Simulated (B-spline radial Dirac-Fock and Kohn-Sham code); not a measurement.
**X-ray scattering factor of At³⁸⁺**

System: At³⁸⁺, [Kr] 4d10 4f1.

The computed values come from a B-spline atomic structure program: Dirac-Fock orbitals of the configuration average with a finite nucleus. f₀ is the Fourier transform of the spherical electron density, S the Waller-Hartree incoherent function, and s = sin θ/λ.

| s (Å⁻¹) | f₀ | S |
| --- | --- | --- |
| 0 | 47.000 | 0.000 |
| 0.05 | 46.939 | 0.049 |
| 0.1 | 46.756 | 0.195 |
| 0.15 | 46.454 | 0.434 |
| 0.2 | 46.036 | 0.764 |
| 0.25 | 45.507 | 1.176 |
| 0.3 | 44.874 | 1.664 |
| 0.35 | 44.143 | 2.220 |
| 0.4 | 43.324 | 2.834 |
| 0.45 | 42.425 | 3.497 |
| 0.5 | 41.456 | 4.200 |
| 0.6 | 39.350 | 5.689 |
| 0.7 | 37.089 | 7.236 |
| 0.8 | 34.754 | 8.790 |
| 0.9 | 32.421 | 10.318 |
| 1 | 30.155 | 11.800 |
| 1.1 | 28.008 | 13.226 |
| 1.2 | 26.016 | 14.595 |
| 1.4 | 22.583 | 17.176 |
| 1.6 | 19.899 | 19.562 |
| 1.8 | 17.870 | 21.755 |
| 2 | 16.331 | 23.743 |
| 2.5 | 13.598 | 27.792 |
| 3 | 11.343 | 30.763 |
| 3.5 | 9.278 | 33.049 |
| 4 | 7.587 | 34.903 |
| 5 | 5.550 | 37.771 |
| 6 | 4.620 | 39.874 |

f₀ starts at the number of electrons, 47, and has fallen to half at s ≈ 1.35 Å⁻¹. The sum of ⟨r²⟩ over the electrons is 3.325 bohr².
